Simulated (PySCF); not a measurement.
Excited states of Po⁶⁺ (polonium, charge +6)

Ground state [Xe] 4f14 5d10, ¹S. All numbers are calculated (PySCF 2.14, a scalar-relativistic core potential, in aug-cc-pVDZ-PP with one added diffuse shell each of s, p, d type with ECP60MDF (6s5p4d, 41 functions)). Vertical excitation energies in eV without spin-orbit coupling; excited terms of each kind are numbered among those the solver found. Frozen: 5s2 5p6.

| term | leading excitation | EOM-EE-CCSD |
| --- | --- | --- |
| 1 3D | 5d → s | 26.111 |
| 1 1D | 5d → s | 27.232 |
| 1 3P° | 5d → p | 42.229 |
| 1 3F° | 5d → p | 42.937 |
| 1 1F° | 5d → p | 43.405 |
| 1 1D° | 5d → p | 44.070 |
| 1 3D° | 5d → p | 44.102 |
| 1 1P° | 5d → p | 44.248 |
| 1 3G | 5d → d | 62.295 |
| 1 1P | 5d → d | 62.367 |
| 1 1G | 5d → d | 62.488 |
| 2 3D | 5d → d | 62.569 |

The spin-orbit splitting of the hole, absent here, rivals or exceeds the spacing of these terms, so the LS terms are model states.

The solver can miss terms.

The PySCF run behind this took 8.5 s (wall time) on one thread of Intel Xeon 6975P-C. The host was shared with other jobs.
